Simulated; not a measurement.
Results of a calculation; reference values are marked as such.
Ionisation ladder of einsteinium, from Es to Es21+. Each ion is in the ground configuration listed by NIST, and IE = E(next ion) - E(this ion). Code: a radial shooting solver on a logarithmic mesh with Libxc functionals. Model: non-relativistic Kohn-Sham, LDA (Slater exchange, Perdew-Wang correlation), spin-unpolarised, spherical densities, point nucleus; relativity is left out, which matters for an element this heavy.

| species | configuration | E (hartree) | IE, Delta-SCF (eV) | -e(HOMO) (eV) | HOMO | <r> HOMO (bohr) | IE, NIST (eV) | kind | error (eV) |
|---|---|---|---|---|---|---|---|---|---|
| Es | [Rn] 5f11 7s2 | -30538.7839 | 5.703 | 3.442 | 7s | 4.58 | 6.368 | exp. | -0.666 |
| Es+ | [Rn] 5f11 7s1 | -30538.5744 | 10.464 | 8.056 | 7s | 4.14 | 12.2 | semi-emp. | -1.736 |
| Es2+ | [Rn] 5f11 | -30538.1898 | 34.038 | 26.111 | 5f | 1.05 | 22.7 | semi-emp. | +11.338 |
| Es3+ | [Rn] 5f10 | -30536.9390 | 50.812 | 42.204 | 5f | 1.01 | 38.8 | semi-emp. | +12.012 |
| Es4+ | [Rn] 5f9 | -30535.0717 | 68.823 | 59.625 | 5f | 0.985 | 54 | theory | +14.723 |
| Es5+ | [Rn] 5f8 | -30532.5425 | 87.930 | 77.918 | 6p | 1.56 | 71 | theory | +16.930 |
| Es6+ | [Rn] 5f7 | -30529.3111 | 108.03 | 93.544 | 6p | 1.52 | 97 | theory | +11.0 |
| Es7+ | [Rn] 5f6 | -30525.3410 | 129.05 | 109.83 | 6p | 1.48 | 113 | theory | +16.1 |
| Es8+ | [Rn] 5f5 | -30520.5987 | 150.91 | 126.74 | 6p | 1.44 | 137 | theory | +13.9 |
| Es9+ | [Rn] 5f4 | -30515.0528 | 104.43 | 144.22 | 6p | 1.41 | 157 | theory | -52.6 |
| Es10+ | [Hg] 5f7 6p2 | -30511.2151 | 176.89 | 153.55 | 6p | 1.42 | 180 | theory | -3.1 |
| Es11+ | [Hg] 5f6 6p2 | -30504.7144 | 200.19 | 171.63 | 6p | 1.39 | 206 | theory | -5.8 |
| Es12+ | [Hg] 5f5 6p2 | -30497.3576 | 224.22 | 190.25 | 6p | 1.36 | 231 | theory | -6.8 |
| Es13+ | [Hg] 5f4 6p2 | -30489.1176 | 217.81 | 209.37 | 6p | 1.33 | 252 | theory | -34.2 |
| Es14+ | [Hg] 5f4 6p1 | -30481.1131 | 234.81 | 226.28 | 6p | 1.32 | 270 | theory | -35.2 |
| Es15+ | [Hg] 5f4 | -30472.4842 | 288.91 | 267.02 | 6s | 1.24 | 294 | theory | -5.1 |
| Es16+ | [Hg] 5f3 | -30461.8668 | 315.27 | 287.97 | 6s | 1.22 | 317 | theory | -1.7 |
| Es17+ | [Hg] 5f2 | -30450.2808 | 342.26 | 309.37 | 6s | 1.20 | 342 | theory | +0.3 |
| Es18+ | [Hg] 5f1 | -30437.7030 | 369.86 | 331.19 | 6s | 1.18 | 367 | theory | +2.9 |
| Es19+ | [Hg] | -30424.1107 | 363.03 | 353.42 | 6s | 1.17 | 398 | theory | -35.0 |
| Es20+ | [Xe] 4f14 5d10 6s1 | -30410.7698 | 382.10 | 372.61 | 6s | 1.15 | 421 | theory | -38.9 |
| Es21+ | [Xe] 4f14 5d10 | -30396.7278 | 585.58 | 569.69 | 5d | 0.701 | 576 | theory | +9.6 |

Reference values: NIST Atomic Spectra Database (exp. = measured, semi-emp. = semi-empirical, theory = theoretical value adopted there). Errors are taken from the NIST values before rounding. The ionisation energy per charge of the ion left behind rises most, in proportion, at Es2+ ([Rn] 5f11), from 5.232 to 11.346 eV. Against the entries that are not theoretical the mean signed error is +14.1 % and the largest +49.9 %. Relativity is left out here, which matters for elements this heavy. Spin polarisation and multiplet splitting are left out, so open shells lie too high by an amount that depends on their filling. Where the value falls from one ion to the next, the NIST configurations are not the lowest of this model.

Beside tabulated values, note that spin-unpolarised runs miss the spin-polarisation part of the exchange energy of open shells.

Timing: 23 timed runs behind this took 0.1 to 0.14 s of wall time each (median 0.12 s), on one thread (processor not recorded).
